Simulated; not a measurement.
`Cl[BH][SbH2]` + `CCC` → `C[CH](C)[SbH2]` + `BCl`  (formal exchange of groups at the Sb–B bond)

Isolated molecules relaxed with PBE0-D4/def2-TZVP; ΔE leaves out vibrations. CBS: MP2 limit from def2 TZ/QZ plus the TZ coupled-cluster correction, frozen cores. This one scheme is used for every species. Functionals use def2-TZVPP. Elements past krypton have def2 core potentials. For Sb outer-core shells are correlated without core-valence functions, which leaves a few kJ/mol of doubt a bond.

```tsv
level	ΔE (kJ/mol)
r2SCAN0-D4	43.3
ωB97X-V	37.9
BHLYP	43.3
CAM-B3LYP	42.1
RPA@PBE/def2-TZVPP	28.7
CCSD(T)/def2-SVP	41.1
HF/CBS(def2)	42.8
MP2/CBS(def2)	30.0
```

**Question.** What does CCSD(T)/CBS give? (Best estimate.)

**Answer.** The program gave: +33.9 kJ/mol. The listed levels differ from it by 9.4, 4.0, 9.4, 8.2, -5.2, 7.2, 8.9, -3.9 kJ/mol.

Largest T1 diagnostic among the species: 0.015.

Leaving LDA and LC-ωPBE aside and taking each functional with its dispersion term where it has one, the values, not all of them listed here, spread over 10.1 kJ/mol, from BLYP-D4 to HSE06-D4. At CCSD(T), def2-SVP lies +7.2 kJ/mol from the extrapolated value and def2-TZVPP −0.6 kJ/mol. In def2-TZVPP, CCSD(T) changes the Hartree–Fock value by −10.4 kJ/mol (the triples alone add −1.8 kJ/mol) and MP2 changes it by −14.2 kJ/mol.

CCSD(T)/CBS has its own doubt, a few kJ/mol and more with outer-core shells, so smaller differences from it don't rank the levels.

Wall times of runs on species here (4 to 13 atoms): BLYP-D4/def2-TZVPP single point (4 runs), 0.5 to 2 s each on 2 to 4 threads; LC-wPBE/def2-TZVPP single point, 1.9 s on 2 threads; wB97X-V/def2-TZVPP single point (4 runs), 1.5 to 7.5 s each on 2 to 4 threads; PBE0-D4/def2-TZVP vibrational analysis (4 runs), 3.1 s to 1.8 min each on 2 to 4 threads. The processor was Arm Neoverse V2 (where recorded). Some hosts were shared, so the times are rough. The program was a development build.
